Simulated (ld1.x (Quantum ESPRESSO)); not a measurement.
**U: PAW pseudisation with PBE, scalar-relativistic reference atom.**

uranium, PAW, made with ld1.x (Quantum ESPRESSO) 7.5 (PBE, scalar-relativistic). Core [Xe] 4f14 5d10, reference 5f3 6s2 6p6 6d1.5 7s1.5 7p0. Waves: 6s (bound): rcut 1.85, rcutus 1.95 bohr; 7s (bound): rcut 1.85, rcutus 1.95 bohr; 6p (bound): rcut 2.40, rcutus 3.25 bohr; 7p (bound, empty): rcut 2.40, rcutus 3.25 bohr; 6d (bound): rcut 2.55, rcutus 3.05 bohr; 6d channel at 0.3 Ry: rcut 2.55, rcutus 3.05 bohr; 5f (bound): rcut 1.50, rcutus 2.00 bohr; 5f channel at 4.4 Ry: rcut 1.50, rcutus 2.00 bohr. Local part: all-electron potential smoothed inside 2.00 bohr (lloc = -1). Core correction: Bessel-smoothed model core, default radius (core density twice the valence density). Augmentation charge: BG, radius 1.25 bohr.

All-electron outer shells of the reference configuration (PBE, scalar-relativistic, ld1.x):

| shell | level (eV) | outermost node (bohr) | outermost maximum (bohr) |
| --- | --- | --- | --- |
| 5p | -206.80 | 0.41 | 0.71 |
| 5d | -98.55 | 0.43 | 0.80 |
| 6s | -47.41 | 0.78 | 1.35 |
| 6p | -22.83 | 0.89 | 1.61 |
| 7s | -4.06 | 1.75 | 3.50 |
| 5f | -2.92 | 0.44 | 1.05 |
| 6d | -2.08 | 1.07 | 2.44 |
| 7p | -1.08 | 2.23 | 5.09 |

What the tests gave:

* Configuration tests: test run stopped at test 1 of 7 (negative rho)
* Lowest eigenvalue of the overlap operator: -0.26 (p channel); it is negative, so in a basis up to 400 Ry S is not positive definite and the file is unfit for use

The ghost test of this file was not conclusive. Its overlap operator is not positive definite in a basis up to 400 Ry (lowest eigenvalue p -0.26), so the file is unfit for use: the generalised eigenproblem breaks down once the basis is large enough, and its test numbers describe a broken file.

Generation and tests took about 3.1 s on one core of a shared server CPU.
